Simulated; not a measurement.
Reactions of `OC(O)(O)[SiH2]F`.

Gas-phase electronic energies from the program, PBE0-D4/def2-TZVP geometries. CBS: MP2 limit from def2 TZ/QZ plus the TZ coupled-cluster correction, frozen cores. This one scheme is used for every species, atoms too. Functionals use def2-TZVPP. B3LYP here is the variant with VWN-RPA as its local correlation; programs differ in this. Open shells (•) are unrestricted, without spin–orbit coupling. Spin–orbit coupling would lower the free atoms: a little for C, F, O, Si. Elements past krypton have def2 core potentials. For I outer-core shells are correlated without core-valence functions, so the limit isn't a true one: a few kJ/mol of doubt a bond, and 10 to 20 or more in all where bonds break to atoms. Each species was taken in one conformer, which may not be the lowest.

```
                                                         reaction  HF/CBS(def2) (kcal/mol)  B3LYP-D4 (kcal/mol)  ωB97M-V (kcal/mol)  CCSD(T)/CBS(def2) (kcal/mol)
  `OC(O)(O)[SiH2]F` + `CN[SiH3]` → `CN([SiH3])[SiH2]F` + `OC(O)O`                    -28.3                -24.7               -25.1                         -26.2
                          `OC(O)(O)[SiH2]F` → `OC(O)O` + `F[SiH]`                     36.7                 41.0                40.7                          42.1
                  `OC(O)(O)[SiH2]F` → C• + F• + 5 H• + 3 O• + Si•                    677.0                985.7               995.8                         996.6
    `OC(O)(O)[SiH2]F` + `O[SiH3]` → `OC(O)(O)O[SiH3]` + `F[SiH3]`                     -7.8                 -1.3                -2.6                          -1.4
`OC(O)(O)[SiH2]F` + `N[SiH](F)F` → `F[SiH2]N[SiH](F)F` + `OC(O)O`                    -29.3                -23.7               -24.0                         -24.9
          `OC(O)(O)[SiH2]F` + `N=CF` → `F/C=N/[SiH2]F` + `OC(O)O`                    -27.7                -22.3               -22.0                         -22.3
  `OC(O)(O)[SiH2]F` + `N[SiH2]I` → `N[SiH2][SiH2]F` + `OC(O)(O)I`                     34.2                 27.6                31.9                          31.4
                       `OC(O)(O)[SiH2]F` → `OC(O)(O)F` + `[SiH2]`                     78.1                 84.7                82.9                          86.3
                    `OC(O)(O)[SiH2]F` + H₂ → `OC(O)O` + `F[SiH3]`                    -19.6                -10.2               -10.2                         -10.8
```

Largest T1 diagnostic: 0.015, for `F[SiH]`.

Wall times of runs on species here (2 to 13 atoms): PBE0-D4/def2-TZVPP single point (18 runs), 0.05 to 5.5 s each on 2 to 4 threads; B3LYP-D4/def2-TZVPP single point (18 runs), 0.1 to 8 s each on 2 to 4 threads; B97M-V/def2-TZVPP single point (15 runs), 0.15 to 13 s each on 2 to 4 threads; PBE0-D4/def2-TZVP relaxation (18 runs), 0.15 to 70 s each on 2 to 4 threads; CCSD(T)/def2-TZVPP single point (18 runs), 0.1 s to 5.5 min each on 2 to 4 threads, plus one NVIDIA H100 GPU for one of the runs; PBE0-D4/def2-TZVP vibrational analysis (15 runs), 0.15 s to 2.8 min each on 2 to 4 threads. They ran on various AMD EPYC, Arm Neoverse and Intel Xeon processors (where recorded). Some hosts and some GPUs were shared, and the program was a development build.
